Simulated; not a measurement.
Coulomb parameter of the 5f shell of the berkelium ion Bk+ in the model configuration [Rn] 5f8 7s1 7p1, as a second difference U = [E(n + 0.25) + E(n - 0.25) - 2 E(n)] / (0.25)^2 with all orbitals relaxed. "Bare": the charge of the atom changes with n. "Screened": the 7p shell takes up the change at fixed total charge, which measures U(5f,5f) + U(7p,7p) - 2 U(5f,7p). Calculated with a radial shooting solver on a logarithmic mesh with Libxc functionals: scalar-relativistic Kohn-Sham, r2SCAN, spin-unpolarised, spherical densities, finite nucleus; meta-GGA in the generalised Kohn-Sham scheme; Fermi nuclear charge, rms radius 5.82 fm (estimated from 0.836 A^(1/3) + 0.57 fm).

\begin{tabular}{lrr}
case & configuration & E - E(n) (eV) \\ \hline
start & [Rn] 5f8 7s1 7p1 & 0.000 \\
bare +0.25 & [Rn] 5f8.25 7s1 7p1 & -3.886 \\
bare -0.25 & [Rn] 5f7.75 7s1 7p1 & 4.697 \\
screened +0.25 & [Rn] 5f8.25 7s1 7p0.75 & -2.452 \\
screened -0.25 & [Rn] 5f7.75 7s1 7p1.25 & 2.813 \\
\end{tabular}

U(bare) = 12.977 eV, U(screened by 7p) = 5.783 eV, against the Slater integral F0(5f,5f) = 21.258 eV with frozen orbitals.

Cost: 5 timed runs behind this took 0.19 to 0.2 s of wall time each (median 0.2 s), on one thread (processor not recorded).
